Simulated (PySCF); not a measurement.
A geometry optimisation on `[CH3][GeH]([CH3])[O][GeH2][CH2][SiH3]`.

Method: PBE0-D3(BJ)/def2-SVP geometry optimisation, gas phase (PySCF 2.14.0). Start geometry: GFN2-xTB. A driver script takes a list of jobs; this job's settings line and coordinates (Å) are shown.

Command:
```bash
OMP_NUM_THREADS=1 python probes_run.py task.json out
```

Input:
```
{"job": {"xc": "PBE0", "basis": "def2-SVP", "d3": "d3bj", "grid": 1, "shake": 0.01, "kind": "geom"}, "charge": 0, "multiplicity": 1}
C     -2.681430    -1.417300    -1.425080
Ge    -1.268760    -0.988880    -0.141060
C     -1.813210     0.263700     1.292880
O      0.052540    -0.255430    -1.102110
Ge     1.180370     1.015360    -1.204740
C      1.998160     1.418550     0.553590
Si     2.659750    -0.138850     1.438480
H     -3.492380    -1.935640    -0.956350
H     -2.318890    -1.983280    -2.232090
H     -3.108990    -0.471730    -1.828580
H     -0.624420    -2.249190     0.422130
H     -2.618320    -0.139910     1.876780
H     -0.996280     0.461540     1.975040
H     -2.120530     1.217670     0.876230
H      0.443450     2.215490    -1.765330
H      2.145450     0.513620    -2.226310
H      1.267940     1.930590     1.179880
H      2.806360     2.124990     0.398760
H      1.535640    -1.042750     1.771040
H      3.606310    -0.814530     0.597340
H      3.276060     0.298250     2.677210
```

Output:
```
step   0  E = -4639.88618947  max force = 0.042341
step   1  E = -4639.89681415  max force = 0.023053
step   2  E = -4639.89871093  max force = 0.007118
step   3  E = -4639.89895161  max force = 0.001829
step   4  E = -4639.89901227  max force = 0.002373
step   5  E = -4639.89912753  max force = 0.002913
step   6  E = -4639.89925833  max force = 0.003180
step   7  E = -4639.89949531  max force = 0.002178
step   8  E = -4639.89970012  max force = 0.001467
step   9  E = -4639.89995857  max force = 0.002704
step  10  E = -4639.90002356  max force = 0.002266
step  11  E = -4639.90007270  max force = 0.000766
step  12  E = -4639.90009988  max force = 0.000823
step  13  E = -4639.90014330  max force = 0.001743
step  14  E = -4639.90017943  max force = 0.002010
step  15  E = -4639.90021854  max force = 0.001173
step  16  E = -4639.90023625  max force = 0.000440
step  17  E = -4639.90025561  max force = 0.000562
step  18  E = -4639.90026091  max force = 0.000649
step  19  E = -4639.90026517  max force = 0.000440
optimisation converged
```

Energies in Eh; «max force» is the largest Cartesian gradient component in Eh/bohr.

Question: How much energy does the optimisation release, in kcal/mol?

Answer: E(step 0) − E(last step) = 0.014076 Eh, which is 8.8 kcal/mol.

Question: Give the first gradient maximum in eV/Å.

Answer: With 1 Eh/bohr = 51.422 eV/Å, 2.177 eV/Å.

Summary of the converged run: final energy -4639.90027 Eh after 19 steps; dipole 2.12 D.

Question: Give the final coordinates.

Answer: 0.353 Å rms from the input after alignment:
```
atom  x, y, z in Å
C1    -2.6105   -1.1360   -1.4878
Ge2   -1.2733   -1.1349   -0.0738
C3    -1.6927    0.1888    1.2971
O4     0.3062   -0.7308   -0.8076
Ge5    1.0169    0.8615   -1.1459
C6     2.0051    1.4062    0.4480
Si7    2.6465   -0.0613    1.4411
H8    -3.5875   -1.4618   -1.1003
H9    -2.3070   -1.8188   -2.2942
H10   -2.7198   -0.1253   -1.9087
H11   -1.0872   -2.5395    0.5337
H12   -2.6658   -0.0342    1.7604
H13   -0.9246    0.1883    2.0840
H14   -1.7476    1.1953    0.8546
H15   -0.1091    1.8668   -1.4899
H16    1.9594    0.6633   -2.3460
H17    1.3553    2.0224    1.0909
H18    2.8547    2.0386    0.1415
H19    1.5248   -0.8041    2.0887
H20    3.4168   -0.9963    0.5674
H21    3.5590    0.4222    2.5258
```

Hardware: one thread of an Arm Neoverse V2, no GPU, shared host with 32 logical CPUs at a one-minute load of 10. Cost: 9.3 min wall, 1.2 GiB resident at most.
Labels such as C1 count atoms from 1, the log's own numbers from 0.
